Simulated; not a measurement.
At68+, configuration [Ne] 3s2 3p5. All-electron calculation, Dirac Kohn-Sham, PBE, spin-unpolarised, spherical densities, point nucleus; open shells are shared between the two j in proportion to 2j + 1. Program: a radial shooting solver on a logarithmic mesh with Libxc functionals.

Radial electron density D(r) = 4 pi r^2 rho(r):

r (bohr),D(r) (e/bohr)
0.0007354,9.895
0.000816,11.49
0.0009127,13.47
0.001013,15.58
0.001133,18.20
0.001257,20.97
0.001406,24.36
0.00156,27.93
0.001731,31.92
0.001936,36.74
0.002148,41.70
0.002403,47.58
0.002666,53.54
0.002982,60.46
0.003309,67.31
0.003701,75.04
0.004107,82.43
0.004557,89.89
0.005097,97.79
0.005656,104.8
0.006326,111.6
0.007019,117.1
0.007851,121.7
0.008711,124.6
0.009744,126.0
0.01081,125.7
0.012,123.9
0.01342,120.7
0.01489,117.0
0.01665,113.1
0.01848,110.2
0.02067,108.9
0.02293,110.0
0.02565,114.1
0.02846,120.4
0.03158,128.3
0.03533,137.0
0.0392,143.4
0.04384,146.2
0.04865,143.2
0.05441,133.3
0.06038,118.6
0.06753,99.22
0.07494,81.23
0.08315,66.48
0.093,56.82
0.1032,54.14
0.1154,56.11
0.1281,59.12
0.1433,59.70
0.159,55.55
0.1778,46.01
0.1973,34.39
0.2189,22.77
0.2448,12.61
0.2717,6.289
0.3039,2.500
0.3372,0.8901
0.3771,0.2375
0.4185,0.05628
0.4681,0.009264
0.5194,0.001338

D(r) has 3 maxima, at r = 0.0101, 0.0438, 0.138 bohr, and minima at 0.0208, 0.103 bohr, inside which lie 2.09, 10.51 electrons.

Timing: the calculation behind this took 0.09 s of wall time on one thread (processor not recorded).
